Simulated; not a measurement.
All-electron atom: neutral manganese in [Ar] 3d5 4s2.

All-electron calculation, scalar-relativistic Kohn-Sham, PBE, spin-polarised, spherical densities, finite nucleus; open shells are filled with parallel spins first; Fermi nuclear charge, rms radius 3.7057 fm. Program: a radial shooting solver on a logarithmic mesh with Libxc functionals.

Energy parts (eV):
| part | energy |
|---|---|
| total | -31524.266 |
| kinetic | 31872.455 |
| electron-nucleus | -75265.808 |
| Hartree | 13288.849 |
| exchange-correlation | -1419.762 |

Orbitals (lengths in bohr, moments of r in powers of bohr):
orbital,occ.,eigenvalue (eV),<r^2>
1s up,1,-6428.390,0.004988
1s down,1,-6428.402,0.004988
2s up,1,-743.7232,0.09240
2s down,1,-741.6660,0.09203
2p up,3,-629.7351,0.07529
2p down,3,-628.1713,0.07490
3s up,1,-87.3630,0.8365
3s down,1,-82.2240,0.8434
3p up,3,-56.0712,0.9625
3p down,3,-51.0318,0.9791
3d up,5,-8.1462,1.892
3d down,0,-3.7715,2.690
4s up,1,-5.5082,10.54
4s down,1,-4.4637,12.58

The highest occupied level is 4s down at -4.464 eV. For comparison, the ionisation energy in NIST's Atomic Spectra Database is 7.434 eV (measured). In exact Kohn-Sham theory the highest level is minus the ionisation energy, but local and semilocal functionals leave it too shallow, through self-interaction and a potential that decays too fast; potentials with the right tail come closer. The electron density at the nucleus is 1.327e+04 e/bohr^3 (large components only). The spin density at the nucleus is 0.085 e/bohr^3 (1s -0.008, 2s -2.171, 3s 0.900, 4s 1.365). Summed over all electrons, <r^2> = 40.73 bohr^2, which gives a Langevin (diamagnetic) susceptibility term of -32.3 x 10^-6 cm^3/mol. Spin moment in Bohr magnetons: 5.

Timing: the run behind this needed 0.19 s on one thread (processor not recorded).
